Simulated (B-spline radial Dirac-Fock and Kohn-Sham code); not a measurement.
**Conversion-electron coefficients: Cm, 533 keV**

Z = 96 (curium), transition energy 533 keV. Level of theory: a Dirac-Hartree-Slater potential of the neutral atom with a Latter tail (no hole, which puts coefficients of high multipoles low close above an edge), finite nucleus with surface currents; a radial B-spline solver. Subshells that would emit electrons below 1 keV are left out.

| subshell | electron energy (keV) | E3 | E4 | M2 | M4 | M5 |
| --- | --- | --- | --- | --- | --- | --- |
| K | 404.76 | 0.0735 | 0.166 | 0.545 | 1.94 | 3.68 |
| L1 | 508.47 | 0.0229 | 0.0788 | 0.124 | 0.783 | 2.00 |
| L2 | 509.35 | 0.0565 | 0.260 | 0.0220 | 0.240 | 0.742 |
| L3 | 514.03 | 0.00890 | 0.0351 | 0.00446 | 0.303 | 1.44 |
| M1 | 526.66 | 0.00614 | 0.0224 | 0.0310 | 0.215 | 0.576 |
| M2 | 527.06 | 0.0159 | 0.0751 | 0.00611 | 0.0702 | 0.224 |
| M3 | 528.16 | 0.00263 | 0.0106 | 0.00133 | 0.0967 | 0.477 |
| M4 | 528.78 | 4.89e-05 | 0.000825 | 2.34e-05 | 0.00237 | 0.0145 |
| M5 | 528.99 | 3.15e-05 | 0.000324 | 2.34e-06 | 0.000937 | 0.0101 |
| total |  | 0.196 | 0.690 | 0.748 | 3.80 | 9.66 |

**Question.** For a pure M5 transition, what fraction of decays emits a photon?

**Answer.** 1/(1 + α) = 0.0938 with the total α = 9.66; the total includes the outer subshells that are not listed.

Values without a named source are computed, but for edge energies of neutral atoms, which are taken from tables.
